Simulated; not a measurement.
The numbers below are computed, except where a source is named.
Q: Coherent X-ray form factor from a spherical all-electron density. Code: a radial shooting solver on a logarithmic mesh with Libxc functionals. Model: scalar-relativistic Kohn-Sham, PBE, spin-unpolarised, spherical densities, finite nucleus; Fermi nuclear charge, rms radius of each element as measured or else 0.836 A^(1/3) + 0.57 fm.

| sin(theta)/lambda (1/angstrom) | f0 (electrons) |
|---|---|
| 0.05 | 100.531 |
| 0.1 | 96.954 |
| 0.15 | 92.479 |
| 0.2 | 87.665 |
| 0.25 | 82.752 |
| 0.3 | 77.933 |
| 0.4 | 69.148 |
| 0.5 | 61.825 |
| 0.6 | 55.825 |
| 0.8 | 46.674 |
| 1 | 40.022 |
| 1.25 | 33.770 |
| 1.5 | 28.762 |
| 2 | 20.996 |

The species is in the configuration that NIST lists as its ground one. Which atom or ion scatters so?

A: Neutral nobelium, [Rn] 5f14 7s2. Extrapolating in s^2 from the first two rows gives f0(0) = 101.7, near the electron count 102; among species with that count, the fall with angle is slower the higher Z, and the table is that of Z = 102; from so few rows the species is fixed only to a neighbour or two.

Cost: the run behind this took 0.2 s on one thread (processor not recorded).
